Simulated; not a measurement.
Molecular dynamics of BrGe₂H₇

The input (input.yaml):

```yaml
crystal:
  periodic: [false, false, false]
  atoms:
    - { symbol: Ge, position_ang: [-0.26017, 0.042986, 0.026969] }
    - { symbol: Ge, position_ang: [-0.051253, -0.014852, 2.861382] }
    - { symbol: H, position_ang: [-1.139849, -0.171967, 3.932981] }
    - { symbol: H, position_ang: [0.943275, -1.18708, 2.854992] }
    - { symbol: H, position_ang: [0.666136, 1.341935, 2.942399] }
    - { symbol: H, position_ang: [1.265816, 0.147862, 0.344098] }
    - { symbol: H, position_ang: [-0.700136, 1.356366, -0.614618] }
    - { symbol: H, position_ang: [-0.512909, -1.294306, -0.664279] }
    - { symbol: Br, position_ang: [-3.093827, -0.153271, 0.806187] }
    - { symbol: H, position_ang: [-1.219684, -0.067674, 1.53229] }
basis:
  gaussian: { orbitals: def2-SVP }
hamiltonian:
  xc: b3lyp
  dispersion: d4
md:
  timestep: 0.5
  n_steps: 200
  ensemble: nve
  temperature: 300.0
  initial_velocities: maxwell_boltzmann
  seed: 6991
```

Launched with:

```bash
$ dft run input.yaml --threads 4 --pin off --max-ram 5120MiB --backend cpu --events-out ev --progress --plain --runs-dir out
```

It starts at the highest image of a converged band. Of that band: Neighbouring images differ by up to 1.3 eV, so the band resolves the path poorly. A vibrational analysis at the climbing image gives one clearly imaginary mode, 740i cm⁻¹: a first-order saddle point.

Output, in part (step lines, the closing report, with atoms numbered from 0):

```
md step     0: t =     0.00 fs  T =   300.0 K  F+E_penalty+E_count = -183175.98718209 eV  E_kin = 0.310224 eV  conserved = -183175.67695809 eV  (26 SCF iters)
[... lines left out ...]
Total energy: -183177.71478695 eV, -6731.6568561060 hartree
Atom 0 at    -0.826930    -0.002239    -0.367728 Å, force     3.158692     1.128118    -2.101546 eV/Å
Atom 1 at     0.115798    -0.029476     3.475650 Å, force     0.968183    -0.389276    -0.635348 eV/Å
Atom 2 at     0.698823     0.813172     4.580371 Å, force    -0.051362     0.478727     0.581111 eV/Å
Atom 3 at     0.954279     0.420774     2.203333 Å, force    -0.604994    -0.250372     0.509827 eV/Å
Atom 4 at    -1.406796     0.102087     3.300572 Å, force     0.197354    -0.021396     0.040150 eV/Å
Atom 5 at    -0.106093    -1.343830    -0.278786 Å, force     0.062302    -0.217013    -0.122669 eV/Å
Atom 6 at     0.032490     1.089155     0.320783 Å, force    -0.114789    -0.160727    -0.143515 eV/Å
Atom 7 at    -1.140688     0.523854    -1.809833 Å, force     0.275813    -0.398411     0.206426 eV/Å
Atom 8 at    -2.734766    -0.098968     0.583960 Å, force    -3.518507    -0.300339     1.802665 eV/Å
Atom 9 at     0.608410    -1.472363     3.806447 Å, force    -0.372690     0.130689    -0.137101 eV/Å
Dipole moment:     0.094577    -0.011990    -0.092656 e Å
```

The steps, from the saved trajectory:

```
time (fs)  T (K)  potential energy less start (eV)  conserved less start (meV/atom)
        0    300                             0.000                             0.00
        3    215                             0.089                             0.08
        6    220                             0.083                             0.04
        9    204                             0.099                             0.03
       12    119                             0.188                             0.09
       15    180                             0.124                             0.01
       18    134                             0.172                             0.07
       21    174                             0.131                             0.06
       24    257                             0.045                             0.02
       27    228                             0.075                             0.09
       30    332                            -0.033                             0.02
       33    370                            -0.071                             0.06
       36    442                            -0.147                             0.06
       39    569                            -0.278                             0.02
       42    602                            -0.311                             0.09
       45    786                            -0.503                             0.03
       48    940                            -0.661                             0.04
       51   1064                            -0.789                             0.07
       54   1267                            -0.999                             0.02
       57   1369                            -1.105                             0.06
       60   1529                            -1.270                             0.05
       63   1691                            -1.438                             0.01
       66   1734                            -1.482                             0.07
       69   1877                            -1.630                             0.03
       72   1964                            -1.721                             0.03
       75   1982                            -1.739                             0.07
       78   2068                            -1.828                             0.01
       81   2044                            -1.803                             0.05
       84   2044                            -1.803                             0.04
       87   2034                            -1.793                             0.01
       90   1928                            -1.683                             0.07
       93   1930                            -1.685                             0.03
       96   1895                            -1.649                             0.05
       99   1924                            -1.679                             0.07
```

The run went to its last step. The conserved energy stayed within 0.095 meV per atom of its start (net change 0.041 meV per atom), so the integration is sound. The kinetic energy rose, since the run started high on the potential surface and went downhill. It ends in pieces (BrGeH3 + GeH4), so much of that is their flight and rotation, not heat. A run of 0.1 ps of so small a system gives no equilibrium averages. The orbitals stay closed-shell, which can raise the energy where a bond breaks towards radicals; this wasn't checked here.

Between its relaxed ends the band would form Ge1–Br9, Ge2–H10 and break Ge1–Ge2, Br9–H10. These pairs go: Ge1–Br9 2.95 → 2.13 Å, Ge2–H10 1.77 → 1.56 Å, Ge1–Ge2 2.84 → 3.96 Å, Br9–H10 2.01 → 4.84 Å. In the last frame they stand as after the step (other bonds may differ from the relaxed reactants and products). Also parted: Ge1–H10 1.79 → 4.65 Å. It ends as BrGeH3 + GeH4. Pairs count as bonded within 1.25 times the sum of covalent radii (0.12 Å more for H–H).

Last frame:

```xyz
10
Properties=species:S:1:pos:R:3
Ge -0.827 -0.002 -0.368
Ge 0.116 -0.029 3.476
H 0.699 0.813 4.580
H 0.954 0.421 2.203
H -1.407 0.102 3.301
H -0.106 -1.344 -0.279
H 0.033 1.089 0.321
H -1.141 0.524 -1.810
Br -2.735 -0.099 0.584
H 0.608 -1.472 3.806
```

Time of the run: 9.9 min on 4 threads of Arm Neoverse V1, on a shared host, peak memory 0.4 GiB.
